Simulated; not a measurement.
Values are calculated unless marked as measured or tabulated.
Correlation energies from several functionals, in hartree. Species: Be2+ [He]; Sr2+ [Kr]; Ga13+ [Ar]; Og [Rn] 5f14 6d10 7s2 7p6. Level of theory: non-relativistic Kohn-Sham, LDA (Slater exchange, Perdew-Wang correlation), spin-polarised, spherical densities, point nucleus (a radial shooting solver on a logarithmic mesh with Libxc functionals). Every spin shell is full or empty, so the densities are truly spherical. Functionals are evaluated on that one density, not self-consistently.

functional,Be2+,Sr2+,Ga13+,Og
PW92,-0.14967,-3.3790,-1.8207,-12.886
VWN5,-0.15046,-3.3943,-1.8290,-12.934
PZ,-0.14894,-3.3771,-1.8198,-12.908
PBE,-0.045606,-1.8145,-0.82672,-7.8570
PBEsol,-0.058176,-2.0716,-0.96370,-8.7228
LYP,-0.049146,-1.7934,-0.87824,-6.5815
PW91,-0.053028,-1.9702,-0.93016,-8.3890
AM05,-0.13042,-3.1266,-1.6636,-12.236
revTPSS,-0.049158,-1.8433,-0.84363,-7.9058
SCAN,-0.041486,-1.8058,-0.81685,-7.9100
B95,-0.055595,-2.1989,-1.0905,-9.8551
Tao-Mo,-0.031651,-1.7365,-0.77456,-7.7208

Time and hardware: 4 timed runs behind this needed 0.06 to 0.36 s of wall time each, on one thread of Intel Xeon Platinum 8488C. The hosts were shared with other jobs, which can slow a run.
